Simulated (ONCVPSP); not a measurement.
**Before and after: ONCV potential for Pa (Z = 91)**

```json
{
  "Element": "Pa",
  "Generator": "ONCVPSP 4.0.1",
  "Type": "optimised norm-conserving Vanderbilt (ONCV)",
  "Functional": "revPBE",
  "Relativity": "fully relativistic",
  "Frozen core": "[Xe] 4f14 5d10",
  "Valence charge": "13",
  "Reference configuration": "5f2 6s2 6p6 6d1 7s1.75 7p0.25",
  "Partial waves": "6s+7s: rc 2.90 bohr, ncon 4, nbas 8, qcut 4 1/bohr, 2 projectors; 6p+7p: rc 3.65 bohr, ncon 5, nbas 8, qcut 3.4 1/bohr, 2 projectors; 6d: rc 2.65 bohr, ncon 4, nbas 7, qcut 3.2 1/bohr, 2 projectors, debl 3.6 Ha; 5f: rc 1.75 bohr, ncon 4, nbas 8, qcut 9.1 1/bohr, 3 projectors, debl 1.8 Ha",
  "Local potential": "polynomial inside 1.65 bohr (lpopt 4, dvloc0 6 Ha)",
  "Core correction": "none"
}
```

Open shells are filled in proportion to 2j + 1.

Change: s: qcut 3.

Cutoffs: the cutoffs (Ha) at which the residual kinetic energy of the hardest occupied pseudo-wave falls to 1 and 0.1 mHa per electron; they do not see the model core or the augmentation charge, which bear on the density cutoff. Errors are all-electron minus pseudo energies relative to the spin-unpolarised reference configuration.

Question: Predict the effect on cutoff, ghosts and configuration errors.

Answer: The potential gets neither clearly harder nor softer (34 Ha and 38 Ha → 34 Ha and 38 Ha); the f channel sets the loose cutoff, while the largest relative change is in s, which becomes softer; of the 4 tests that both files solve, the error grows in 1 and shrinks in 0 by more than 15 % and 0.3 meV (median size 1.1 → 1.1 meV); neither file shows a bound ghost.

```csv
quantity,base,changed
"cutoff, loose",34 Ha,34 Ha
"cutoff, tight",38 Ha,38 Ha
loose cutoff by channel,"s 4.9 Ha, p 4.9 Ha, d 4.5 Ha, f 34 Ha","s 3.1 Ha, p 4.9 Ha, d 4.5 Ha, f 34 Ha"
bound ghosts,none,none
GHOST(+) flags under 300 eV,s at 26.8 eV,s at 22.3 eV
"error for 5f2 6s2 6p6 6d1 7s2 7p0, meV [ΔE -0.74 eV]",-0.1,-0.1
"error for 5f2 6s2 6p6 6d1 7s1 7p0, meV [ΔE 5.79 eV]",-0.1,0.0
"error for 5f2 6s2 6p6 6d1 7s0 7p0, meV [ΔE 17.48 eV]",-2.2,-3.0
"error for 5f2 6s2 6p6 6d1.5 7s1.5 7p0, meV [ΔE 0.17 eV]",-2.0,-2.1
s: phases at 2.94 bohr within 0.05 rad from the reference energy up to (Ha; the scan ends near 5),0.7,0.4
p3/2: phases at 3.71 bohr within 0.05 rad from the reference energy up to (Ha; the scan ends near 5),1.9,1.9
p1/2: phases at 3.71 bohr within 0.05 rad from the reference energy up to (Ha; the scan ends near 5),1.5,1.5
d5/2: phases at 2.69 bohr within 0.05 rad from the reference energy up to (Ha; the scan ends near 5),to the end of the scan,to the end of the scan
d3/2: phases at 2.69 bohr within 0.05 rad from the reference energy up to (Ha; the scan ends near 5),to the end of the scan,to the end of the scan
f7/2: phases at 1.78 bohr within 0.05 rad from the reference energy up to (Ha; the scan ends near 5),to the end of the scan,to the end of the scan
f5/2: phases at 1.78 bohr within 0.05 rad from the reference energy up to (Ha; the scan ends near 5),to the end of the scan,to the end of the scan
```

Run times: two timed runs behind this needed 13 s of wall time each, on one thread (processor not recorded).
